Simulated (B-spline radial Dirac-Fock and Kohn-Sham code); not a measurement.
## X-ray scattering factor of Yb³³⁺

System: ytterbium as Yb³³⁺, [Kr] 4d1.

Input file task.json (cfg lists n, l and occupation; rrms is the nuclear radius in fm):

```json
{"items": [{
  "Z": 70,
  "q": 33,
  "cfg": [[1, 0, 2], [2, 0, 2], [2, 1, 6], [3, 0, 2], [3, 1, 6], [3, 2, 10], [4, 0, 2], [4, 1, 6], [4, 2, 1]],
  "A": 174,
  "rrms": 5.3108,
  "do": ["scatter"],
  "s": [0.0, 0.03, 0.04, 0.05, 0.07, 0.09, 0.11, 0.15, 0.19, 0.25, 0.32, 0.42, 0.54, 0.71, 0.92, 1.19, 1.55, 2.01, 2.61, 3.39, 4.4, 5.72, 7.43],
  "pz": [0, 0.1, 0.2, 0.3, 0.4, 0.5, 0.6, 0.8, 1.0, 1.2, 1.4, 1.6, 1.8, 2.0, 2.5, 3.0, 4.0, 5.0, 7.0, 10.0, 15.0, 20.0, 30.0, 40.0, 60.0, 100.0],
  "hv_scatter": [2000, 5000, 17479.3, 50000, 100000, 200000, 500000, 1000000]
}]}
```

Run with: `python xray_run.py task.json out`

Model: configuration-average Dirac-Fock orbitals. Program: a radial atomic solver. f₀ is the Fourier transform of the spherical electron density, S the Waller-Hartree incoherent function, and s = sin θ/λ. The electron scattering factor follows from the Mott-Bethe formula f_e = 0.023934 Å⁻¹·(Z − f₀)/s².

```
s (Å⁻¹)      f₀       S  f_e (Å)
      0  37.000   0.000        –
   0.03  36.980   0.019  878.107
   0.04  36.965   0.034  494.166
   0.05  36.945   0.053  316.455
   0.07  36.892   0.104  161.714
   0.09  36.822   0.171   98.034
   0.11  36.735   0.254   65.798
   0.15  36.510   0.467   35.624
   0.19  36.220   0.740   22.396
   0.25  35.669   1.250   13.147
   0.32  34.866   1.975    8.212
   0.42  33.465   3.191    4.957
   0.54  31.494   4.812    3.160
   0.71  28.429   7.176    1.974
   0.92  24.683   9.946    1.281
   1.19  20.563  13.099    0.836
   1.55  16.549  16.521    0.532
   2.01  12.963  19.817    0.338
   2.61   9.417  23.189    0.213
   3.39   6.496  26.569    0.132
    4.4   4.913  29.597    0.080
   5.72   3.842  32.085    0.048
   7.43   2.632  33.923    0.029
```

f₀ starts at the number of electrons, 37, and has fallen to half at s ≈ 1.38 Å⁻¹. The sum of ⟨r²⟩ over the electrons is 2.990 bohr². For an ion f_e diverges as s goes to zero, because of the net charge.

Values without a named source are computed, but for edge energies of neutral atoms, which are taken from tables.
